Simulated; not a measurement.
`CC(C)(C)N[Si](F)(F)F` + `N[SiH](O)O` → `O[SiH](O)N[Si](F)(F)F` + `CC(C)(C)N`  (ligand exchange at the Si–N bond)

Isolated molecules relaxed with PBE0-D4/def2-TZVP; ΔE leaves out vibrations. CCSD(T)/CBS adds triple-zeta CCSD(T) − MP2 to the extrapolated MP2 energy (def2 sets, frozen cores). This one scheme is used for every species. One conformer a species, not always the lowest.

| species | CCSD(T)/def2-TZVPP energy (Eh) |
| --- | --- |
| `CC(C)(C)N[Si](F)(F)F` | -801.37545 |
| `N[SiH](O)O` | -497.14592 |
| `O[SiH](O)N[Si](F)(F)F` | -1085.09262 |
| `CC(C)(C)N` | -213.43293 |

**Question.** Work out ΔE.

**Answer.** ΔE = (-1085.09262) + (-213.43293) − (-801.37545) − (-497.14592) = -0.00418 Eh = -11.0 kJ/mol. CCSD(T)/CBS gives -9.8 kJ/mol.

Largest T1 diagnostic among the species: 0.012.

At CCSD(T), def2-SVP lies −5.5 kJ/mol from the extrapolated value and def2-TZVPP −1.2 kJ/mol. In def2-TZVPP, CCSD(T) changes the Hartree–Fock value by +4.9 kJ/mol (the triples alone add +0.5 kJ/mol) and MP2 changes it by +5.8 kJ/mol. The D4 term adds +3.0 kJ/mol with B3LYP and +2.0 kJ/mol with PBE0; it sums over pairs of atoms, weighted by their polarisabilities, and B3LYP, whose exchange is more repulsive, gets the larger term.

B3LYP here is the variant with VWN-RPA as its local correlation; programs differ in this.

Wall-clock times of runs on species here (9 to 19 atoms): PBE0-D4/def2-TZVPP single point (4 runs), 2.4 to 15 s each on 2 to 5 threads, plus one NVIDIA H100 GPU for 2 of the runs; PBE0-D4/def2-TZVP vibrational analysis (3 runs), 1.7 to 5.1 min each on 2 to 4 threads, plus one NVIDIA H100 GPU for one of the runs. The processor was AMD EPYC 7R13 (where recorded). Some hosts and some GPUs were shared, and the program was a development build.
